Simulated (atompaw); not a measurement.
## Mo (Z = 42): PAW (atompaw) pseudisation with PBE, scalar-relativistic reference atom.

atompaw 4.2.0.5 input, output lines left out:

```
Mo 42
GGA-PBE scalarrelativistic loggrid 1500 logderivrange -7 5 301
5 5 4 0 0 0
5 0 0
5 1 0
4 2 5
0 0 0
c
c
c
v
v
c
c
v
v
c
v
3
2.85 2.20 1.95 2.74
n
n
y
-0.3
n
y
0.2
y
1.5
n
custom rrkj gramschmidtortho sinc
4 -0.5 troulliermartins
1.65
2.85
1.65
2.85
2.85
2.85
2.45
2.85
```

All-electron outer shells of the reference configuration (PBE, scalar-relativistic, ld1.x):

| shell | level (eV) | outermost node (bohr) | outermost maximum (bohr) |
| --- | --- | --- | --- |
| 3d | -227.66 | – | 0.32 |
| 4s | -71.11 | 0.51 | 0.99 |
| 4p | -45.29 | 0.52 | 1.08 |
| 4d | -10.41 | 0.53 | 1.38 |
| 5s | -9.83 | 1.34 | 2.79 |
| 5p | -5.91 | 1.53 | 3.53 |

Results:

```
Cutoffs needed                                           : 30 Ry and 50 Ry (the cutoffs (Ry, on a coarse ladder) from which the occupation-weighted sum of valence levels, in a spherical-Bessel basis at the reference potential, stays within 10 and 1 mRy of its value at 400 Ry)
Ghost test                                               : ghost state, extra bound levels that the all-electron valence spectrum of the same l lacks: d at -12.4 eV; a true bound ghost makes a file unfit for plane-wave use (spherical-Bessel basis up to 400 Ry, 20 bohr box)
Lowest eigenvalue of the overlap operator                : 0.30 (s channel)
Overlap eigenvalues printed by atompaw (projector basis) : 0.189, 0.313, 0.437, 2.66, 13, 135, 401, 9.44e+03
Share of each valence orbital outside the PAW sphere     : 4s 0 %, 5s 61 %, 4p 0 %, 5p 82 %, 4d 13 %
```

Generation and tests took about 6.9 s on one core of a shared server CPU.
